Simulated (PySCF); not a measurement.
A species of formula C6H6F2 has this rotational fingerprint, computed with PBE0/pcSseg-1 in PySCF (dipole) on a GFN2-xTB geometry, gas phase:

```
Rotational constants : A = 3371, B = 1722, C = 1198 MHz
Dipole components    : |μa| = 0.55 D, |μb| = 2.16 D, |μc| = 1.06 D
Inertial defect      : -21.52 u·Å²
κ                    : -0.52
```

**Question.** Which candidate fits, each taken in the one conformer that was computed?
A. `[F:1][CH:2]([F:3])[CH:4]1[CH:5]=[CH:6][CH:7]=[CH:8]1` with F1–C2–C4–C5 -64°
B. `[CH2:1]=[C:2]([F:3])/[CH:4]=[CH:5]\[CH:6]=[CH:7]/[F:8]` with C1–C2–C4–C5 180°, C4–C5–C6–C7 180°
C. `FC1=C[C@@H](F)C=CC1`

**Answer.** C. It is FC1=C[C@@H](F)C=CC1, an asymmetric top, point group C1. The candidates at the same level (rigid rotor, commonest isotopes):

| SMILES | A (MHz) | B (MHz) | C (MHz) | μa (D) | μb (D) | μc (D) | Δ (u·Å²) | point group | rotor |
| --- | --- | --- | --- | --- | --- | --- | --- | --- | --- |
| FC1=C[C@@H](F)C=CC1 | 3371 | 1722 | 1198 | 0.55 | 2.16 | 1.06 | -21.52 | C1 | asymmetric top |
| FC(F)C1C=CC=C1 | 4411 | 1534 | 1200 | 2.00 | 0.00 | 0.43 | -22.74 | Cs | asymmetric top |
| C=C(F)/C=C\C=C/F | 6674 | 886.8 | 782.8 | 0.50 | 0.22 | 0.00 | 0.00 | Cs | near-prolate asymmetric top |

`FC(F)C1C=CC=C1` has A 31 % too high; `C=C(F)/C=C\C=C/F` has A 98 % too high. No structure here is proved a minimum.

Cost: 3 timed runs behind this (PBE0/pcSseg-1 NMR shielding; inputs of 14 atoms) took 20 to 28 s of wall time each, on one thread (processor not recorded).
